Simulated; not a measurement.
Reactions of C₂H₈B₂ (`BCBC`).

Isolated molecules relaxed with PBE0-D4/def2-TZVP; ΔE leaves out vibrations. CBS: MP2 limit from def2 TZ/QZ plus the TZ coupled-cluster correction, frozen cores. This one scheme is used for every species. Double bonds are as drawn, so ΔE can hold a change between cis and trans. Functionals use def2-TZVPP. B3LYP here is the variant with VWN-RPA as its local correlation; programs differ in this. Elements past krypton have def2 core potentials. For Ge, I, Se outer-core shells are correlated without core-valence functions, which leaves a few kJ/mol of doubt a bond. Scalar relativity is left out up to krypton. Each species was taken in one conformer, which may not be the lowest. Close contacts that the SMILES don't draw, and that count in the energies: S···B 2.15 Å in `CBCS`.

```
                                                            reaction  r2SCAN-D4 (eV)  MP2/CBS(def2) (eV)  B3LYP-D4 (eV)  CCSD(T)/CBS(def2) (eV)
                                 `BCBC` + `CBNC` → `BN(C)BC` + `CBC`           -0.83               -0.90          -0.88                   -0.88
                                          `BCBC` + HI → `CBI` + `BC`           -0.61               -0.71          -0.60                   -0.64
                                                     `BCBC` → `CBBC`            0.28                0.40           0.28                    0.33
               `BCBC` + `O[SiH2]/C=C/Cl` → `CB/C=C/Cl` + `BC[SiH2]O`           -0.21               -0.21          -0.21                   -0.20
                                                   `BCBC` → `BB(C)C`            0.29                0.38           0.28                    0.33
                       `BCBC` + `B[S][GeH3]` → `CB[S][GeH3]` + `BCB`            0.04                0.01           0.04                    0.03
                   `BCBC` + `F[SiH2]C(F)S` → `BC(F)[SiH2]F` + `CBCS`           -0.04               -0.03           0.02                    0.01
               `BCBC` + `B[CH2][GeH3]` → `BCB` + `B[CH2][GeH2][CH3]`            0.25                0.16           0.24                    0.19
`BCBC` + `O[SiH](O)C[SiH](Cl)Cl` → `BCB(C)Cl` + `O[SiH](O)C[SiH2]Cl`           -0.01                0.02           0.00                    0.00
                             `BCBC` + `OC=[Se]` → `CBOC=[Se]` + `BC`           -1.06               -1.10          -1.13                   -1.11
```

Largest T1 diagnostic: 0.017, for `CBOC=[Se]`.

Wall times of runs on species here (2 to 14 atoms): PBE0-D4/def2-TZVPP single point (25 runs), 0.35 to 13 s each on 2 to 4 threads, plus one NVIDIA H100 GPU for 2 of the runs; r2SCAN-D4/def2-TZVPP single point (25 runs), 0.8 to 17 s each on 2 to 4 threads, plus one NVIDIA H100 GPU for 2 of the runs; PBE0-D4/def2-TZVP relaxation (25 runs), 2 to 97 s each on 2 to 4 threads, plus one NVIDIA H100 GPU for 2 of the runs; CCSD(T)/def2-TZVPP single point (25 runs), 0.8 s to 9.5 min each on 2 to 4 threads, plus one NVIDIA H100 GPU for 2 of the runs. They ran on various AMD EPYC, Arm Neoverse and Intel Xeon processors (where recorded). Some hosts and some GPUs were shared with other jobs. The program was a development build.
